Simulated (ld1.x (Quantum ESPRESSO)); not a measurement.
## Pseudopotential generation for Au: PAW, PBE, scalar-relativistic.

ld1.x (Quantum ESPRESSO) 7.5 input, shortened:

```
&input
   title='Au', zed=79., rel=1, dft='PBE', iswitch=3,
   config='[Xe] 4f14 5d10 6s1 6p0'
 /
 &inputp
   pseudotype=3, lpaw=.true., tm=.true., lloc=-2, rcloc=0.85,
   nlcc=.true., new_core_ps=.true., rcore=0.35,
   which_augfun='BESSEL', rmatch_augfun=0.35
 /
8
5S  1  0   2.00   0.00  1.35  1.60  0.0
6S  2  0   1.00   0.00  1.35  1.60  0.0
5P  2  1   6.00   0.00  1.65  2.10  0.0
6P  3  1   0.00   0.00  1.65  2.10  0.0
5D  3  2  10.00   0.00  1.40  1.75  0.0
5D  3  2   0.00   0.25  1.40  1.75  0.0
4F  4  3  14.00   0.00  0.45  0.65  0.0
4F  4  3   0.00  -5.55  0.45  0.65  0.0
 &test
   configts(1)='4f14 5s2 5p6 5d10 6s1 6p0'
 /
```

All-electron outer shells of the reference configuration (PBE, scalar-relativistic, ld1.x):

```csv
shell,level (eV),outermost node (bohr),outermost maximum (bohr)
4p,-546.41,0.22,0.40
4d,-325.90,0.20,0.41
5s,-108.37,0.48,0.84
4f,-81.12,–,0.37
5p,-59.78,0.52,0.96
5d,-6.88,0.56,1.21
6s,-5.76,1.11,2.32
6p,-0.77,1.32,3.64
```

**Question.** Is a potential produced?

**Answer.** No. ld1.x (Quantum ESPRESSO) 7.5 stopped with "compute_chi: chi too large beyond r_c": the function χ = (ε − T − V_loc)φ does not vanish beyond the cutoff radius.

The calculation behind this lasted 0.2 s of wall time on one thread (processor not recorded).
